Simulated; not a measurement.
Computed with an electronic-structure code on PBE0-D4/def2-TZVP structures; ΔE is electronic, products minus reactants. CCSD(T)/CBS is the MP2 limit (def2-TZVPP, def2-QZVPP) plus CCSD(T) − MP2 in def2-TZVPP, frozen cores. Functionals use def2-TZVPP. B3LYP here is the variant with VWN-RPA as its local correlation; programs differ in this. One conformer a species, not always the lowest.

Reaction (ligand exchange at a B–C bond): `CSC(=N)BO` + `OCF` → `OBOCF` + `CSC=N`

`CSC(=N)BO`:

Z-matrix (Å, degrees):
```
C
S 1 1.800
H 1 1.090 2 105.2
H 1 1.088 2 111.7 3 118.0
H 1 1.089 2 111.6 3 -117.9
C 2 1.749 1 104.8 3 179.9
B 6 1.602 2 124.9 1 0.1
N 6 1.277 2 122.0 1 -179.9
O 7 1.335 6 114.4 2 -180.0
H 7 1.193 6 126.0 2 0.1
H 8 1.020 6 114.7 2 -0.0
H 9 0.978 7 107.1 6 0.0
```

`OCF`:

Z-matrix (Å, degrees):
```
C
F 1 1.381
O 1 1.370 2 111.1
H 1 1.091 2 107.8 3 -117.4
H 1 1.096 2 106.3 3 123.2
H 3 0.962 1 109.3 2 70.7
```

`OBOCF`:

Z-matrix (Å, degrees):
```
C
F 1 1.369
O 1 1.380 2 109.5
H 1 1.092 2 107.8 3 117.9
H 1 1.095 2 107.6 3 -121.4
B 3 1.370 1 120.6 2 -92.0
O 6 1.348 3 119.3 1 175.3
H 6 1.196 3 121.3 1 -5.8
H 7 0.963 6 112.8 3 -1.9
```

`CSC=N`:

Z-matrix (Å, degrees):
```
C
S 1 1.793
H 1 1.090 2 106.6
H 1 1.089 2 110.2 3 -119.7
H 1 1.089 2 110.2 3 119.7
C 2 1.737 1 100.4 3 179.8
N 6 1.265 2 123.6 1 -0.0
H 6 1.096 2 111.0 1 180.0
H 7 1.017 6 110.8 2 -180.0
```

Task: Is it downhill or uphill in electronic energy at CCSD(T)/CBS, and by how much? (Estimate.)

Result: Computed: Downhill: ΔE = -27.8 kcal/mol.

Task: What do these levels give: revPBE-D4, BLYP-D4, B3LYP-D4, r2SCANh-D4, revPBE, BLYP, HF/def2-SVP, MP2/def2-SVP, HF/def2-TZVPP, MP2/def2-QZVPP, HF/CBS(def2), MP2/CBS(def2)? (Estimate.)

Result: Computed: revPBE-D4 -25.0, BLYP-D4 -27.2, B3LYP-D4 -28.6, r2SCANh-D4 -28.5, revPBE -26.5, BLYP -28.6, HF/def2-SVP -34.7, MP2/def2-SVP -30.7, HF/def2-TZVPP -34.6, MP2/def2-QZVPP -28.2, HF/CBS(def2) -34.8, MP2/CBS(def2) -28.0 kcal/mol.

Task: What do rigid-rotor, harmonic-oscillator terms from PBE0-D4/def2-TZVP frequencies (298.15 K, 1 bar) make of the CCSD(T)/CBS value? (An estimate is asked.)

Result: the program gave: ΔZPE = 0.0 kcal/mol, ΔH = -27.9 kcal/mol, ΔS = 2 J/(mol·K), ΔG = -28.1 kcal/mol.

Largest T1 diagnostic among the species: 0.015.

At CCSD(T), def2-SVP lies −2.4 kcal/mol from the extrapolated value and def2-TZVPP −0.4 kcal/mol. From r2SCAN to r2SCAN0 (25 % exact exchange), in def2-TZVPP and without D4, ΔE moves by −1.1 kcal/mol. Leaving LDA and LC-ωPBE aside and taking each functional with its dispersion term where it has one, the values, not all of them listed here, spread over 5.6 kcal/mol, from BHLYP-D4 to revPBE-D4.

Wall times of runs on species here (6 to 12 atoms): BLYP-D4/def2-TZVPP single point (4 runs), 0.75 to 2.2 s each; LC-wPBE/def2-TZVPP single point (3 runs), 2.4 to 4.9 s each; PBE0-D4/def2-TZVPP single point (4 runs), 0.9 to 3.2 s each; CCSD(T)/def2-SVP single point (4 runs), 0.6 to 6 s each; PBE0-D4/def2-TZVP relaxation (4 runs), 6.5 to 29 s each; PBE0-D4/def2-TZVP vibrational analysis (4 runs), 24 s to 3.8 min each. They ran on 2 to 4 threads of Arm Neoverse V2 or Intel Xeon Platinum 8375C (where recorded). Some hosts were shared, so the times are rough. The program was a development build.
